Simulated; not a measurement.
Results of a calculation; reference values are marked as such.
Question: Valence configurations of the americium ion Am+ (all share [Rn]). Level of theory: scalar-relativistic Kohn-Sham, PBEsol, spin-polarised, spherical densities, finite nucleus; open shells are filled with parallel spins first (spin-orbit coupling, left out, can overturn this in heavy ions); Fermi nuclear charge, rms radius 5.9048 fm (a radial shooting solver on a logarithmic mesh with Libxc functionals). Order these by energy: 5f6.5 6d0.5 7s1; 5f6 7s1 7p1; 5f7 7p1; 5f6.5 7s1.5; 5f6 6d1 7s1; 5f7.5 7s0.5; 5f7.5 6d0.5; 5f6 7s2; 5f5 7s1 7p2; 5f7 7s1.

Answer: From the lowest, in eV above it: 5f7 7s1 0.000; 5f6.5 7s1.5 1.343; 5f6.5 6d0.5 7s1 1.652; 5f7.5 7s0.5 1.833; 5f7.5 6d0.5 3.044; 5f6 7s2 3.405; 5f6 6d1 7s1 3.870; 5f7 7p1 4.161; 5f6 7s1 7p1 7.030; 5f5 7s1 7p2 19.087. NIST lists [Rn] 5f7 7s1 as the ground configuration; this level of theory agrees among the configurations tried. The energies are those of spherical high-spin densities, not of single terms.

Run times: 10 timed runs behind this took 0.43 to 0.49 s of wall time each (median 0.47 s), on one thread of Arm Neoverse N1. The hosts were shared, so the times are rough.
